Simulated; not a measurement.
Reaction (ligand exchange at the Si–C bond): `FC([SiH3])S` + `[OH][Al]([Cl])[Br]` → `[SiH3][O][Al]([Cl])[Br]` + `FCS`

Program: an electronic-structure code. Geometries: PBE0-D4/def2-TZVP. ΔE: electronic, gas phase. CCSD(T)/CBS is the MP2 limit (def2-TZVPP, def2-QZVPP) plus CCSD(T) − MP2 in def2-TZVPP, frozen cores. Functionals use def2-TZVPP. For Br outer-core shells are correlated without core-valence functions, which leaves a few kJ/mol of doubt a bond. Scalar relativity is left out up to krypton. One conformer a species, not always the lowest.

| level | ΔE (kcal/mol) |
| --- | --- |
| BLYP-D4 | -27.6 |
| r2SCAN0-D4 | -29.8 |

Task: What does CCSD(T)/CBS give? (Best estimate.)

Result: Computed: -29.4 kcal/mol. The listed levels differ from it by 1.8, -0.4 kcal/mol.

Largest T1 diagnostic among the species: 0.012.

From r2SCAN to r2SCAN0 (25 % exact exchange), in def2-TZVPP and without D4, ΔE moves by −1.4 kcal/mol. In def2-TZVPP, CCSD(T) changes the Hartree–Fock value by +7.5 kcal/mol (the triples alone add +1.2 kcal/mol) and MP2 changes it by +7.2 kcal/mol. Leaving LDA and LC-ωPBE aside and taking each functional with its dispersion term where it has one, the values, not all of them listed here, spread over 8.4 kcal/mol, from BHLYP-D4 to revPBE-D4. LDA lies +1.2 kcal/mol from PBE without D4.

CCSD(T)/CBS has its own doubt, a few kJ/mol and more with outer-core shells, so smaller differences from it don't rank the levels.

Wall-clock times of runs on species here (5 to 9 atoms): revPBE-D4/def2-TZVPP single point (4 runs), 0.85 to 3.7 s each; PBE0-D4/def2-TZVP vibrational analysis (4 runs), 38 s to 2.7 min each. They ran on 2 to 4 threads of AMD EPYC 9R45 or Arm Neoverse V1 (where recorded). Some hosts were shared with other jobs. The program was a development build.
